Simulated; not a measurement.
Values are calculated unless marked as measured or tabulated.
Tb IV, configuration [Kr] 4d10 4f8 5s2 5p5 5f1 (not the ground configuration). Level of theory: scalar-relativistic Kohn-Sham, PBEsol, spin-polarised, spherical densities, finite nucleus; open shells are filled with parallel spins first (spin-orbit coupling, left out, can overturn this in heavy ions); Fermi nuclear charge, rms radius 5.06 fm (a radial shooting solver on a logarithmic mesh with Libxc functionals).

Unscreened Slater integrals over Kohn-Sham orbitals (hartree). They are taken over the spin-up orbitals. Empty in this configuration: 5d.

integral       value
F0(5f,5f)    0.21591
F2(5f,5f)    0.11626
F4(5f,5f)   0.077346
F6(5f,5f)   0.057135
F0(5f,4f)    0.28336
F2(5f,4f)   0.032117
F4(5f,4f)   0.012269
F6(5f,4f)  0.0075285
G0(5f,4f)   0.012007
G2(5f,4f)   0.011614
G4(5f,4f)  0.0082716
G6(5f,4f)  0.0062061
F0(5f,5p)    0.27304
F2(5f,5p)   0.061733
G2(5f,5p)   0.019080
G4(5f,5p)   0.013400
F0(5f,5s)    0.27525
G3(5f,5s)  0.0083950
F0(5f,5d)    0.26570
F2(5f,5d)   0.089571
F4(5f,5d)   0.047730
G1(5f,5d)   0.071391
G3(5f,5d)   0.043860
G5(5f,5d)   0.031075
F0(4f,4f)     1.1501
F2(4f,4f)    0.54458
F4(4f,4f)    0.34115
F6(4f,4f)    0.24527
F0(4f,5p)    0.73637
F2(4f,5p)    0.25784
G2(4f,5p)    0.13240
G4(4f,5p)    0.10334
F0(4f,5s)    0.81699
G3(4f,5s)    0.15358
F0(4f,5d)    0.57361
F2(4f,5d)    0.15550
F4(4f,5d)   0.078110
G1(4f,5d)   0.073026
G3(4f,5d)   0.060664
G5(4f,5d)   0.046619
F0(5p,5p)    0.61598
F2(5p,5p)    0.33413
F0(5p,5s)    0.65436
G1(5p,5s)    0.44060
F0(5p,5d)    0.51541
F2(5p,5d)    0.25720
G1(5p,5d)    0.30533
G3(5p,5d)    0.19019
F0(5s,5s)    0.70357
F0(5s,5d)    0.53484
G2(5s,5d)    0.19908
F0(5d,5d)    0.45556
F2(5d,5d)    0.24168
F4(5d,5d)    0.16156

Derived for the open shells (J is the average intra-shell exchange parameter used in DFT+U). 4f: F4/F2 = 0.626, F6/F2 = 0.450, J = (286 F2 + 195 F4 + 250 F6)/6435 = 0.04407 hartree. 5p: J = F2/5 = 0.06683 hartree. 5f: F4/F2 = 0.665, F6/F2 = 0.491, J = (286 F2 + 195 F4 + 250 F6)/6435 = 0.009731 hartree.

Run time: the calculation behind this took 0.31 s (wall time) on one thread (processor not recorded).
